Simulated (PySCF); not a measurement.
Predicted microwave data (PBE0/pcSseg-1 in PySCF (dipole) on a GFN2-xTB geometry, gas phase) for one isomer of C9H18:

* Rotational constants: A = 2127, B = 1420, C = 1023 MHz
* Dipole components: |μa| = 0.05 D, |μb| = 0.04 D, |μc| = 0.07 D
* Inertial defect: -99.35 u·Å²
* κ: -0.28

Problem. Which structure is it? (One computed conformer of each.)
A. `[CH3:1][CH:2]1[CH2:3][CH2:4][CH2:5][CH2:6][CH2:7][CH2:8][CH2:9]1` with C1–C2–C3–C4 -61°, C2–C3–C4–C5 -64°, C3–C4–C5–C6 -46°, C4–C5–C6–C7 103°
B. `[CH3:1][CH:2]([CH3:3])[C@@H:4]1[CH2:5][CH2:6][C@@H:7]([CH3:8])[CH2:9]1` with C1–C2–C4–C5 -57°, C2–C4–C5–C6 -160°, C4–C5–C6–C7 42°, C5–C6–C7–C8 -155°, C6–C7–C9–C4 9°
C. `[CH3:1][CH:2]([CH3:3])[CH:4]1[CH2:5][CH2:6][CH2:7][CH2:8][CH2:9]1` with C1–C2–C4–C5 -55°, C2–C4–C5–C6 -174°, C4–C5–C6–C7 -59°, C5–C6–C7–C8 57°, C6–C7–C8–C9 -56° (isopropylcyclohexane)
D. `[CH3:1][CH2:2][CH2:3]/[C:4]([CH3:5])=[C:6](\[CH3:7])[CH2:8][CH3:9]` with C1–C2–C3–C4 -179°, C2–C3–C4–C5 -83°, C4–C6–C8–C9 97°
E. `[CH3:1][C:2]([CH3:3])([CH3:4])[CH:5]1[CH2:6][CH2:7][CH2:8][CH2:9]1` with C2–C5–C6–C7 -164°, C5–C6–C7–C8 43°, C6–C7–C8–C9 -34°, C7–C8–C9–C5 12°
F. `[CH3:1][CH2:2][CH2:3][CH:4]1[CH2:5][CH2:6][CH2:7][CH2:8][CH2:9]1` with C1–C2–C3–C4 174°, C2–C3–C4–C5 -170°, C3–C4–C5–C6 179°, C4–C5–C6–C7 58°, C5–C6–C7–C8 -57°, C6–C7–C8–C9 57°

Solution. A. It is CC1CCCCCCC1, an asymmetric top, point group C1. The candidates at the same level (rigid rotor, commonest isotopes):

| SMILES | A (MHz) | B (MHz) | C (MHz) | μa (D) | μb (D) | μc (D) | Δ (u·Å²) | point group | rotor |
| --- | --- | --- | --- | --- | --- | --- | --- | --- | --- |
| CC(C)[C@@H]1CC[C@@H](C)C1 | 3124 | 953.3 | 779.6 | 0.03 | 0.05 | 0.10 | -43.72 | C1 | asymmetric top |
| CCC/C(C)=C(\C)CC | 2507 | 841.2 | 750.1 | 0.00 | 0.01 | 0.08 | -128.60 | C1 | asymmetric top |
| CC(C)(C)C1CCCC1 | 2726 | 1124 | 1001 | 0.03 | 0.02 | 0.02 | -130.08 | C1 | asymmetric top |
| CCCC1CCCCC1 | 3773 | 778.5 | 685.0 | 0.04 | 0.06 | 0.06 | -45.29 | C1 | near-prolate asymmetric top |
| CC1CCCCCCC1 | 2127 | 1420 | 1023 | 0.05 | 0.04 | 0.07 | -99.35 | C1 | asymmetric top |
| CC(C)C1CCCCC1 | 2871 | 1021 | 915.8 | 0.03 | 0.04 | 0.04 | -118.97 | C1 | asymmetric top |

`CCC/C(C)=C(\C)CC` has B 41 % too low; `CC(C)[C@@H]1CC[C@@H](C)C1` has A 47 % too high; `CC(C)(C)C1CCCC1` has A 28 % too high; `CCCC1CCCCC1` has A 77 % too high; `CC(C)C1CCCCC1` has A 35 % too high. No structure here is proved a minimum.

Time and hardware: 6 timed runs behind this (PBE0/pcSseg-1 NMR shielding; inputs of 27 atoms) took 49 to 93 s of wall time each (median 74 s), on one thread of Arm Neoverse N1 or Arm Neoverse V1 (where recorded). Some hosts were shared with other jobs, which can slow a run.
